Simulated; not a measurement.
Program: an electronic-structure code.

input.yaml

```yaml
crystal:
  periodic: [false, false, false]
  atoms:
    - { symbol: B, position_ang: [-0.87552, 1.658102, -1.647645] }
    - { symbol: O, position_ang: [-0.272629, 0.567917, -1.194452] }
    - { symbol: Ga, position_ang: [0.53184, -0.886118, -0.552958] }
    - { symbol: Si, position_ang: [0.467036, -0.967271, 1.815116] }
    - { symbol: H, position_ang: [-0.224102, 2.689527, -1.802567] }
    - { symbol: H, position_ang: [-2.077475, 1.621797, -1.905018] }
    - { symbol: H, position_ang: [1.094856, -1.765384, -1.714557] }
    - { symbol: H, position_ang: [1.013834, -2.272935, 2.32791] }
    - { symbol: H, position_ang: [-0.951808, -0.805304, 2.295005] }
    - { symbol: H, position_ang: [1.293978, 0.159668, 2.379165] }
basis:
  gaussian: { orbitals: def2-SVP }
hamiltonian:
  xc: lda
neb:
  order_check: false
  images: 7
  f_tol: 0.05
  max_iterations: 6
  final_atoms:
    - { symbol: B, position_ang: [-0.63213464, 1.09577619, -1.24965068] }
    - { symbol: O, position_ang: [-0.11179213, -0.09715614, -1.63966559] }
    - { symbol: Ga, position_ang: [1.08970536, -1.80325554, -0.58288116] }
    - { symbol: Si, position_ang: [0.46805177, -0.70896867, 1.64504752] }
    - { symbol: H, position_ang: [-0.64936151, 1.30551806, -0.05253996] }
    - { symbol: H, position_ang: [-1.03726452, 1.87009316, -2.10078332] }
    - { symbol: H, position_ang: [-0.09480019, -0.26285564, -2.60455179] }
    - { symbol: H, position_ang: [0.92536761, -1.54513178, 2.82698778] }
    - { symbol: H, position_ang: [-1.02459441, -0.5196014, 1.86161259] }
    - { symbol: H, position_ang: [1.06683265, 0.66558079, 1.89642361] }
  initial_path: idpp
  relax_end_points: true
```

Run as:

```bash
$ dft run input.yaml --threads 2 --pin off --max-ram 3072MiB --backend cpu --events-out ev --progress --plain --runs-dir out
```

Problem. What does the program answer?

Solution. The program refused the input.

```
Error: invalid value for `basis.gaussian`: such a run doesn't read neb.relax_end_points; remove what it names
```

Run time: the LDA/def2-SVP path search behind this (10 atoms in its input) lasted 0.02 s of wall time on 2 threads of Intel Xeon 6975P-C (Granite Rapids). The host was shared with other jobs. The program was a development build.
